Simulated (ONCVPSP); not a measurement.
# Logarithmic derivatives: rhodium, ONCV

* Element: rhodium
* Generator: ONCVPSP 4.0.1
* Type: optimised norm-conserving Vanderbilt (ONCV)
* Functional: PW91
* Relativity: scalar-relativistic
* Frozen core: [Ar] 3d10 4s2
* Valence charge: 15
* Reference configuration: 4p6 4d9
* Partial waves: s scattering state at 0.31 Ha: rc 2.30 bohr, ncon 3, nbas 6, qcut 2.2 1/bohr, 2 projectors, debl 0.7 Ha; 4p: rc 1.65 bohr, ncon 5, nbas 9, qcut 9.2 1/bohr, 2 projectors, debl 1.4 Ha; 4d: rc 2.10 bohr, ncon 3, nbas 8, qcut 8 1/bohr, 2 projectors, debl 3.6 Ha; f scattering state at 0.44 Ha: rc 2.25 bohr, ncon 4, nbas 9, qcut 4.6 1/bohr, 1 projector
* Local potential: polynomial inside 1.40 bohr (lpopt 3, dvloc0 2 Ha)
* Core correction: none

In the s channel the program set the typed energies aside and used 0.050, 0.750 Ha. In the p channel the program set the typed energies aside and used -1.746, 0.250 Ha.

The phase is arctan(r·R′/R) of the radial function R(r), unwrapped; energies in Ha, scanned from -3 to 5 Ha. A pole is an energy at which the radial function vanishes at the test radius. The pseudo phase is shifted by a multiple of π to meet the all-electron one at the reference energy, and phase errors are pseudo minus all-electron; the curves can meet again beyond the range given. Levels narrower than the energy grid can be missing from the lists of poles.

```
channel  radius (bohr)  reference energy (Ha)  poles, all-electron  poles, pseudo  unbroken range about the reference energy with phases within 0.05 rad  phase error 1 Ha above the reference energy (rad)
      s           2.34                   0.05          -2.90, 1.78           1.79                                                            -2.7 to 3.4                                             +0.000
      p           1.67                  -1.75                -1.19          -1.19                                                        the whole range                                             -0.000
      d           2.13                  -0.13           0.29, 4.91     0.29, 4.92                                                        the whole range                                             +0.001
      f           2.28                   0.44                 2.12           2.37                                                              below 1.9                                             +0.033
```

Note: no bound ghost flagged; GHOST(+) flagged for s at 15.1 eV.

Phases in the s channel:

```tsv
E (Ha)	all-electron	pseudo
-2.98	0.999	-1.801
-2.76	-1.754	-1.814
-2.54	-1.801	-1.829
-2.32	-1.829	-1.847
-2.10	-1.855	-1.869
-1.88	-1.885	-1.896
-1.66	-1.921	-1.930
-1.44	-1.968	-1.976
-1.22	-2.031	-2.038
-1.00	-2.124	-2.130
-0.78	-2.271	-2.276
-0.56	-2.523	-2.527
-0.34	-2.967	-2.970
-0.12	-3.555	-3.555
0.10	-4.002	-4.002
0.32	-4.258	-4.258
0.54	-4.407	-4.409
0.76	-4.502	-4.502
0.98	-4.568	-4.568
1.20	-4.618	-4.618
1.42	-4.658	-4.658
1.64	-4.692	-4.692
1.86	-4.723	-4.722
2.08	-4.752	-4.751
2.30	-4.780	-4.780
2.52	-4.810	-4.811
2.74	-4.844	-4.847
2.96	-4.884	-4.893
3.18	-4.935	-4.958
3.40	-5.007	-5.065
3.62	-5.120	-5.286
3.84	-5.326	-5.907
4.06	-5.766	-6.961
4.28	-6.543	-7.415
4.50	-7.120	-7.590
4.72	-7.386	-7.680
4.94	-7.522	-7.736
```

Timing: the ONCVPSP run behind this took 4.5 s on one thread (processor not recorded).
